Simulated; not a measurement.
Reactions of `FC1=C([SiH3])N1`.

Program: an electronic-structure code. Geometries: PBE0-D4/def2-TZVP. ΔE: electronic, gas phase. CBS: MP2 limit from def2 TZ/QZ plus the TZ coupled-cluster correction, frozen cores. This one scheme is used for every species, atoms too. Functionals use def2-TZVPP. B3LYP here is the variant with VWN-RPA as its local correlation; programs differ in this. Open shells (•) are unrestricted, without spin–orbit coupling. Spin–orbit coupling would lower the free atoms: a little for C, F, Si. For Mg outer-core shells are correlated without core-valence functions, so the limit isn't a true one: a few kJ/mol of doubt a bond, and 10 to 20 or more in all where bonds break to atoms. Each species was taken in one conformer, which may not be the lowest.

```csv
reaction,B3LYP-D4 (eV),ωB97M-V (eV),B2PLYP (eV),HF/CBS(def2) (eV),CCSD(T)/CBS(def2) (eV)
`FC1=C([SiH3])N1` → `N=C=C(F)[SiH3]`,-1.80,-1.69,-1.72,-1.93,-1.64
`FC1=C([SiH3])N1` → 2 C• + F• + 4 H• + N• + Si•,33.05,33.11,32.64,21.73,32.88
`FC1=C([SiH3])N1` + `N1[SiH2]P1` → `[SiH3]N1[SiH2]P1` + `FC1=CN1`,-0.30,-0.32,-0.28,-0.42,-0.32
`FC1=C([SiH3])N1` + `CO[SiH](O)F` → `CO[SiH](F)O[SiH3]` + `FC1=CN1`,-0.62,-0.64,-0.61,-0.85,-0.64
`FC1=C([SiH3])N1` + `[NH2][Mg][OH]` → `[NH2][Mg][O][SiH3]` + `FC1=CN1`,-0.79,-0.83,-0.82,-1.05,-0.85
`FC1=C([SiH3])N1` + `B1CN1` → `[SiH3]N1BC1` + `FC1=CN1`,-0.27,-0.29,-0.27,-0.42,-0.30
`FC1=C([SiH3])N1` → `FC1C=N[SiH2]1`,-2.36,-2.50,-2.39,-2.71,-2.47
`FC1=C([SiH3])N1` → `FC1=N[SiH2]C1`,-3.24,-3.43,-3.30,-3.58,-3.36
`FC1=C([SiH3])N1` → `N#C[SiH2]CF`,-3.20,-3.24,-3.31,-3.75,-3.31
`FC1=C([SiH3])N1` → `FC1=C[SiH2]N1`,-2.97,-3.13,-3.00,-3.23,-3.07
```

Largest T1 diagnostic: 0.015, for `N1[SiH2]P1`.

Wall-clock times of runs on species here (6 to 13 atoms): PBE0-D4/def2-TZVPP single point (15 runs), 0.6 to 8 s each on 2 to 4 threads, plus one NVIDIA H100 GPU for one of the runs; PBE0-D4/def2-TZVP vibrational analysis (14 runs), 16 s to 3.1 min each on 2 to 4 threads. They ran on various AMD EPYC, Arm Neoverse and Intel Xeon processors (where recorded). Some hosts and some GPUs were shared, and the program was a development build.
